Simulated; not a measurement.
Reactions of C$_{5}$H$_{10}$O (`C=COCCC`).

Program: an electronic-structure code. Geometries: PBE0-D4/def2-TZVP. ΔE: electronic, gas phase. CCSD(T)/CBS adds triple-zeta CCSD(T) − MP2 to the extrapolated MP2 energy (def2 sets, frozen cores). This one scheme is used for every species. Elements past krypton have def2 core potentials. For In, Se outer-core shells are correlated without core-valence functions, which leaves a few kJ/mol of doubt a bond. Scalar relativity is left out up to krypton. One conformer a species, not always the lowest.

Task: Order these by ΔE at CCSD(T)/CBS, lowest first. (An estimate is asked.)
A. `C=COCCC` + `BN` → `BNCOC=C` + `CC`
B. `C=COCCC` + `[F][In]([F])[SeH]` → `C[Se][In]([F])[F]` + `C=COCC`
C. `C=COCCC` → `CC(=O)C(C)C`
D. `C=COCCC` + `C=CC(=O)O` → `C=CC(=O)OCC` + `C=COC`

Result: C (-22.6 kcal/mol), B (+1.5 kcal/mol), A (+4.8 kcal/mol), D (+9.9 kcal/mol).

Largest T1 diagnostic: 0.015, for `C=CC(=O)O`.

Wall times of runs on species here: PBE0-D4/def2-TZVP vibrational analysis (7 runs), 9 s to 2.7 min each. They ran on 2 to 4 threads of various AMD EPYC and Arm Neoverse processors (where recorded). Some shared hosts; development build.
